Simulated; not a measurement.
`O=C[SiH]([SiH3])Cl` + `C#CO` → `C#COC=O` + `[SiH3][SiH2]Cl`  (substitution at a C–Si bond)

Program: an electronic-structure code. Geometries: PBE0-D4/def2-TZVP. ΔE: electronic, gas phase. CCSD(T)/CBS is the MP2 limit (def2-TZVPP, def2-QZVPP) plus CCSD(T) − MP2 in def2-TZVPP, frozen cores. This one scheme is used for every species. Functionals use def2-TZVPP. B3LYP here is the variant with VWN-RPA as its local correlation; programs differ in this. Each species was taken in one conformer, which may not be the lowest.

```tsv
level	ΔE (kJ/mol)	difference from CCSD(T)/CBS
r2SCAN-D4	-34.6	-9.0
B3LYP-D4	-29.5	-3.9
ωB97M-V	-28.2	-2.6
B2PLYP	-33.5	-7.9
PBE	-31.5	-5.9
r2SCAN	-35.3	-9.7
PBE0	-31.2	-5.6
B3LYP	-33.0	-7.4
SCS-MP2/def2-TZVPP	-33.0	-7.4
CCSD/CBS(def2)	-25.0	0.6
CCSD(T)/CBS	-25.6	0
```

Largest T1 diagnostic among the species: 0.016.

The D4 term adds +3.5 kJ/mol with B3LYP and +2.1 kJ/mol with PBE0; it sums over pairs of atoms, weighted by their polarisabilities, and B3LYP, whose exchange is more repulsive, gets the larger term. In def2-TZVPP, CCSD(T) changes the Hartree–Fock value by +7.7 kJ/mol (the triples alone add −0.6 kJ/mol) and MP2 changes it by +5.2 kJ/mol.

CCSD(T)/CBS has its own doubt, a few kJ/mol and more with outer-core shells, so smaller differences from it don't rank the levels.

Wall times of runs on species here (5 to 10 atoms): PBE0-D4/def2-TZVPP single point (4 runs), 0.45 to 3.6 s each; PBE0-D4/def2-TZVP vibrational analysis (2 runs), 10 to 69 s each. They ran on 2 to 4 threads of Arm Neoverse V2 (where recorded). Some hosts were shared, so the times are rough. The program was a development build.
